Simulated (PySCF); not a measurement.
In(F)3(HOMe) (CH4F3InO), SMILES CO.[F][In]([F])[F] (of its parts, which are bonded in the computed structure), neutral, multiplicity 1. Atoms are numbered in the order given.

```xyz
10

In     0.1593    -0.0424     0.4522
F      0.3080     1.9278     0.3766
F      1.6985    -1.1389     0.9317
F     -1.6632    -0.7609     0.5719
C     -1.1385    -0.1621    -2.5029
O      0.0202     0.3025    -1.7844
H     -2.0620     0.0488    -1.9441
H     -1.0290    -1.2480    -2.6133
H     -1.1645     0.3023    -3.4992
H      0.0295     1.2764    -1.7291
```

Geometry optimised at B3LYP-D3(BJ)/def2-SVP. The structure was generated by enumeration; whether it is a known compound was not checked. The def2 effective core potentials stand for the cores of In; spin–orbit coupling is left out.

The numbers are results of ωB97X/def2-TZVP (PySCF), not measurements.

Gas-phase values at a fixed geometry.

- total energy = -605.63497 hartree
- highest occupied level = -12.61 eV
- lowest empty level = -0.32 eV
- orbital gap = 12.29 eV
- dipole moment = 4.31 D
- quadrupole, principal values (traceless, Buckingham form, about the centre of nuclear charge) = -10.54, -7.29, 17.83 D·Å
- mean static polarisability = 45.6 bohr³ (6.76 Å³)
- polarisability, principal values = 41.2, 45.1, 50.7 bohr³
